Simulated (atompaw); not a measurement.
## Pseudopotential generation for Ir: PAW (atompaw), LDA (PW92), scalar-relativistic.

```json
{"Element": "Ir", "Generator": "atompaw 4.2.0.5", "Type": "PAW", "Functional": "LDA (PW92)", "Relativity": "scalar-relativistic", "Frozen core": "[Xe] 4f14", "Valence charge": "9", "Reference configuration": "5d7 6s2 6p0", "Partial waves": "6s (bound): rc 2.70 bohr; 6s channel at 2.9 Ry: rc 3.00 bohr; 6p (bound, empty): rc 3.00 bohr; 6p channel at 2.8 Ry: rc 3.00 bohr; 5d (bound): rc 3.00 bohr; 5d channel at 0.3 Ry: rc 1.65 bohr", "Local potential": "troulliermartins scheme with l = 3 at 0 Ry, radius 2.15 bohr", "Core correction": "smooth core density matched at 1.70 bohr", "Augmentation charge": "sinc compensation charge, radius 2.50 bohr; PAW radius 3.00 bohr; waves and projectors: custom rrkj vanderbiltortho"}
```

All-electron outer shells of the reference configuration (LDA (PW92), scalar-relativistic, ld1.x):

| shell | level (eV) | outermost node (bohr) | outermost maximum (bohr) |
| --- | --- | --- | --- |
| 4f | -62.54 | – | 0.39 |
| 5p | -54.92 | 0.54 | 1.01 |
| 5d | -7.36 | 0.59 | 1.31 |
| 6s | -6.58 | 1.17 | 2.38 |
| 6p | -1.35 | 1.39 | 3.43 |

**Question.** Does the generator finish with these settings?

**Answer.** Yes, a potential is produced.

**Question.** Estimate the cutoffs (Ry, on a coarse ladder) from which the occupation-weighted sum of valence levels, in a spherical-Bessel basis at the reference potential, stays within 10 and 1 mRy of its value at 400 Ry.

**Answer.** 12 Ry and 18 Ry.

**Question.** What does a ghost test show?

**Answer.** Ghost state, extra bound levels that the all-electron valence spectrum of the same l lacks: s at -36.3 eV. A true bound ghost makes a file unfit for plane-wave use.

**Question.** Is the overlap operator S = 1 + Σ q|β⟩⟨β| positive definite (Bessel basis up to 400 Ry)?

**Answer.** Yes: its lowest eigenvalue is 0.13 (d channel).

The atompaw run behind this took 6.1 s (wall time) on one thread (processor not recorded).
